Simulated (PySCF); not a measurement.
HCu, charge +1, doublet, geometry from GFN2-xTB (such geometries of metal compounds can be far from the true shape) (the multiplicity is a formal guess); PySCF with PBE0/def2-TZVP.

This input is right and runs as meant.

PySCF was given this input:
```python
from pyscf import gto, scf, dft

mol = gto.M(
    atom='''
Cu   -0.00000000   -0.00000000   -0.04926702
H     0.00000000    0.00000000    1.42874350
''',
    basis='def2-tzvp',
    charge=1,
    spin=1,
    verbose=3,
)

mf = dft.UKS(mol)
mf.xc = 'pbe0'
mf.kernel()
```

It converges to -1640.49559 Eh.

Edit:
```diff
 mf = dft.UKS(mol)
-mf.xc = 'pbe0'
+mf.xc = '0.25*HF + 0.75*PBE + PBE'
 mf.kernel()
```

### Question
Predict the outcome of the edited job.

### Answer
The text has no comma between exchange and correlation. The run ends without an error, but with the wrong result: -1708.41655 Eh against -1640.49559 Eh for the correct input (-67.92 Eh). Signs: functional in use 0.25*HF + 0.75*PBE + PBE in place of pbe0; <S^2> 0.75 in place of 0.76.

Edit:
```diff
 mf = dft.UKS(mol)
-mf.xc = 'pbe0'
+mf.xc = '25*HF + 0.75*PBE, PBE'
 mf.kernel()
```

### Question
What does the program do after this edit?

### Answer
Exact exchange was typed in per cent. The run ends without an error, but with the wrong result: -3527.44121 Eh against -1640.49559 Eh for the correct input (-1886.95 Eh). Signs: functional in use 25*HF + 0.75*PBE, PBE in place of pbe0; <S^2> 0.75 in place of 0.76.
